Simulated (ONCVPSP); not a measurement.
## uranium: ONCV pseudisation with PBEsol, fully relativistic reference atom.

* Element: U
* Generator: ONCVPSP 4.0.1
* Type: optimised norm-conserving Vanderbilt (ONCV)
* Functional: PBEsol
* Relativity: fully relativistic
* Frozen core: [Xe] 4f14 5d10
* Valence charge: 14
* Reference configuration: 5f3 6s2 6p6 6d1 7s2
* Partial waves: 6s+7s: rc 2.05 bohr, ncon 3, nbas 6, qcut 5.9 1/bohr, 2 projectors; 6p: rc 2.05 bohr, ncon 4, nbas 7, qcut 4.6 1/bohr, 3 projectors, debl 0.6 Ha; 6d: rc 4.00 bohr, ncon 4, nbas 9, qcut 3.2 1/bohr, 2 projectors, debl 0.8 Ha; 5f: rc 1.50 bohr, ncon 3, nbas 8, qcut 12.2 1/bohr, 1 projector
* Local potential: polynomial inside 1.30 bohr (lpopt 5, dvloc0 4 Ha)
* Core correction: none

Open shells are filled in proportion to 2j + 1.

In the p channel the program set the typed energies aside and used -0.774, 0.250, 0.850 Ha (j = l + 1/2; the other j can differ).

(1) Estimate the cutoffs (Ha) at which the residual kinetic energy of the hardest occupied pseudo-wave falls to 1 and 0.1 mHa per electron.

(2) Does the potential have ghost states?

(3) Which valence shell sets the plane-wave cutoff?

Results:

(1) 50 Ha and 57 Ha.

(2) Ghosts flagged at negative energy: s at -64.9 eV; GHOST(+) flagged for d5/2 at 31.7 eV, d3/2 at 52.5 eV, p3/2 at 122.8 eV, p1/2 at 290.1 eV. A true bound ghost makes a file unfit for plane-wave use.

(3) 5f: 50 Ha for 1 mHa per electron, against 13 Ha for 6s.

Its largest configuration-test error is -35 meV (5f3 6s1 6p6 6d1 7s2). 1 of 4 tests not solved or not reliable.

Time and hardware: the ONCVPSP run behind this needed 8 s of wall time on one thread (processor not recorded).
